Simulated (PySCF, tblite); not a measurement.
A set of runs on `S=CCC1=CC=N[CH][CH+]1` [radical]; the geometry of each is named by its level. Settings lines and outputs come from a driver script.

Compound: C₇H₇NS (charge +1 and doublet state).
SMILES with atom numbers: `[S:1]=[CH:2][CH2:3][C:4]1=[CH:5][CH:6]=[N:7][CH:8][CH+:9]1` (hydrogens: H10 on C2; H11, H12 on C3; H13 on C5; H14 on C6; H15 on C8; H16 on C9)

Step 1: GFN2-xTB geometry optimisation, gas phase (tblite 0.8.0) (from a force-field or distance-geometry start)
```json
{"job": {"kind": "relax", "xc": "GFN2-xTB", "basis": "xTB"}, "charge": 1, "multiplicity": 2}
```
```
step      E/eV     max force
  0    -658.25665    3.321
  1    -658.68029    1.706
  2    -658.78243    0.817
...
 95    -658.88713    0.035
 96    -658.88727    0.031
 97    -658.88735    0.026
 98    -658.88738    0.015
 99    -658.88740    0.009
```

Energy lowered by 14.5 kcal/mol over 99 steps; largest atomic force 0.009 eV/Å at the end. «max force» is the largest atomic force in eV/Å.

Step 2: GFN2-xTB harmonic vibrations, gas phase (tblite 0.8.0) (on the GFN2-xTB geometry)
```json
{"job": {"kind": "ir", "xc": "GFN2-xTB", "basis": "xTB"}, "charge": 1, "multiplicity": 2}
```
```
(table of modes left out)
```

42 modes from 30 to 3105 cm⁻¹ (unscaled, harmonic); zero-point energy 74.2 kcal/mol; all wavenumbers are real at this level.

Step 3: UKS B3LYP, pcH-1 on C H N S, non-relativistic, mean-field spin-orbit, GIAO (PySCF 2.14.0) (on the GFN2-xTB geometry)
```json
{"job": {"kind": "epr", "basis": "pcH-1"}, "charge": 1, "multiplicity": 2}
```
```
...
E = -723.58223568 Eh   <S^2> = 0.7580 (exact 0.7500)
g shifts (ppm)      1          2          3
  rmc          -241       -241       -241
  gc            -11         10         36
  oz_so        1286       8575      10855
  total        1034       8345      10650
hyperfine (MHz)  atom isotope    a_iso     a_fc   dipolar eigenvalues
    0   33S      14.50      13.89    -58.36    -45.47    103.83
    1   13C     -22.02     -21.88    -11.29      3.42      7.87
    2   13C       3.54       3.62     -5.84     -5.17     11.01
    3   13C      -8.60      -8.61     -3.88     -0.03      3.91
    4   13C       9.22       9.20     -5.79     -4.12      9.91
    5   13C      -5.24      -5.25     -8.30     -2.15     10.45
    6   14N      68.00      68.02    -15.97    -13.25     29.22
    7   13C      -5.92      -5.91     -8.07     -2.56     10.63
    8   13C       5.61       5.59     -5.19     -3.76      8.95
    9    1H      70.96      70.95     -3.80     -1.05      4.86
   10    1H      -8.14      -8.15     -2.68      0.24      2.44
   11    1H      -3.55      -3.54     -3.75     -0.00      3.75
   12    1H      10.97      10.97     -2.44     -0.88      3.33
   13    1H      43.89      43.90     -4.04     -2.73      6.77
   14    1H      41.53      41.54     -4.15     -2.77      6.92
...
```

⟨S²⟩ 0.758; g_iso 2.0090. rmc, gc and oz_so are the mass-correction, gauge-correction and orbital-Zeeman/spin–orbit parts of the g shift along its three principal axes; a_iso is the isotropic hyperfine coupling and a_fc its Fermi-contact part. The log counts atoms from 0, this text from 1.

CPU time on Intel Xeon at 2.50 GHz, one thread, no GPU (shared host)?

Step 3: 4.8 min.

Geometry of the electronic-property runs (GFN2-xTB):
```
atom  x, y, z in Å
S1     3.840    0.345    0.614
C2     2.413   -0.343    0.320
C3     1.470    0.126   -0.728
C4     0.033    0.085   -0.263
C5    -0.697    1.262   -0.156
C6    -2.023    1.180    0.260
N7    -2.556    0.025    0.548
C8    -1.912   -1.107    0.449
C9    -0.581   -1.124    0.047
H10    2.107   -1.210    0.898
H11    1.572   -0.559   -1.581
H12    1.742    1.125   -1.073
H13   -0.267    2.225   -0.383
H14   -2.641    2.059    0.370
H15   -2.450   -2.012    0.695
H16   -0.059   -2.066   -0.027
```

 (This holds for the electronic-property runs.)

One conformer stands for the species.
